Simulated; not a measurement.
Values are calculated unless marked as measured or tabulated.
Species: neutral titanium. Configuration: [Ar] 3d2 4s1 4d1 (not the ground configuration). Code: a radial shooting solver on a logarithmic mesh with Libxc functionals. Model: scalar-relativistic Kohn-Sham, r2SCAN, spin-polarised, spherical densities, finite nucleus; open shells are filled with parallel spins first; meta-GGA in the generalised Kohn-Sham scheme; Fermi nuclear charge, rms radius 3.5921 fm.

X-ray form factor f0, the Fourier transform of the density (f0(0) = 22):

| sin(theta)/lambda (1/angstrom) | f0 (electrons) |
|---|---|
| 0.05 | 20.578 |
| 0.1 | 19.200 |
| 0.15 | 17.659 |
| 0.2 | 16.088 |
| 0.25 | 14.594 |
| 0.3 | 13.208 |
| 0.4 | 10.858 |
| 0.5 | 9.153 |
| 0.6 | 8.008 |
| 0.8 | 6.672 |
| 1 | 5.746 |
| 1.25 | 4.652 |
| 1.5 | 3.658 |
| 2 | 2.290 |

Cost: the calculation behind this took 0.2 s (wall time) on one thread (processor not recorded).
